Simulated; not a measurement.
Reactions of `NCC[SiH2]F`.

Gas-phase electronic energies from the program, PBE0-D4/def2-TZVP geometries. CCSD(T)/CBS adds triple-zeta CCSD(T) − MP2 to the extrapolated MP2 energy (def2 sets, frozen cores). This one scheme is used for every species. Each species was taken in one conformer, which may not be the lowest.

Question: Order these by ΔE at CCSD(T)/CBS, lowest first. (Estimate.)
A. `NCC[SiH2]F` + `O[Si](O)(O)O` → `O[Si](O)(O)O[SiH2]F` + `CCN`
B. `NCC[SiH2]F` + CH₃NH₂ → `CNCCN` + `F[SiH3]`
C. `NCC[SiH2]F` + H₂ → `CC[SiH2]F` + NH₃
D. `NCC[SiH2]F` → `C[SiH2]NCF`
E. `NCC[SiH2]F` → `CN([SiH3])CF`
F. `NCC[SiH2]F` + `OCF` → `FCO[SiH2]F` + `CCN`
G. `NCC[SiH2]F` → `CC(F)[SiH2]N`
H. `NCC[SiH2]F` + `CO[SiH2]F` → `CO[SiH](F)CC[SiH2]F` + NH₃

Answer: A (-128.9 kJ/mol), F (-104.3 kJ/mol), C (-94.1 kJ/mol), H (-75.6 kJ/mol), B (+57.3 kJ/mol), D (+92.7 kJ/mol), G (+109.6 kJ/mol), E (+168.6 kJ/mol).

Largest T1 diagnostic: 0.012, for `FCO[SiH2]F`.

Wall times of runs on species here: PBE0-D4/def2-TZVP vibrational analysis (12 runs), 0.15 s to 4.1 min each. They ran on 2 to 4 threads of AMD EPYC 7R13 or Arm Neoverse V2 (where recorded), plus one NVIDIA H100 GPU for one of the runs. Some shared hosts and GPUs; development build.
